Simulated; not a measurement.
Input (PBE0/def2-SVP):

Input:
```yaml
crystal:
  periodic: [false, false, false]
  atoms:
    - {symbol: Sb, position_ang: [-0.00000000, -0.00000000, -1.29665455]}
    - {symbol: Sb, position_ang: [0.00000000, 0.00000000, 1.29665455]}
basis:
  gaussian:
    orbitals: def2-SVP
hamiltonian:
  xc: {name: PBE0}
total_charge: -1
magnetization: {spin_polarized: true, initial_magnetization: 1}
```

End of the output:

```
WARN dft: RAYON_NUM_THREADS=1 ignored (pool sized by the plan → 1); use --threads N
Functional definition: PBE0
integrals: 0.01 GiB planned
670 factors; integrals over basis functions are off by at most 1.9e-4 eV
mean field: 0.26 GiB planned
mean field evaluation 1: about -13076.7100 eV, gradient 6.2e0 eV
mean field evaluation 2: about -13076.7875 eV, gradient 4.6e0 eV
mean field evaluation 4: about -13076.9051 eV, gradient 3.5e-1 eV
mean field evaluation 8: about -13076.9295 eV, gradient 8.5e-3 eV
mean field evaluation 16: about -13076.9295 eV, gradient 6.3e-6 eV
mean field evaluation 32: about -13076.2278 eV, gradient 2.9e0 eV
mean field -13076.92954439 eV, -480.5682968951 hartree, gradient 3.9e-6 eV, S^2 0.752804; 4 other end points of the search recorded, 0 dependent functions left out
reference -13076.92956212 eV, -480.5682975467 hartree; 24, 23 occupied and 28, 29 virtual orbitals, 670 factors
Total energy: -13076.92956212 eV, -480.5682975467 hartree
```
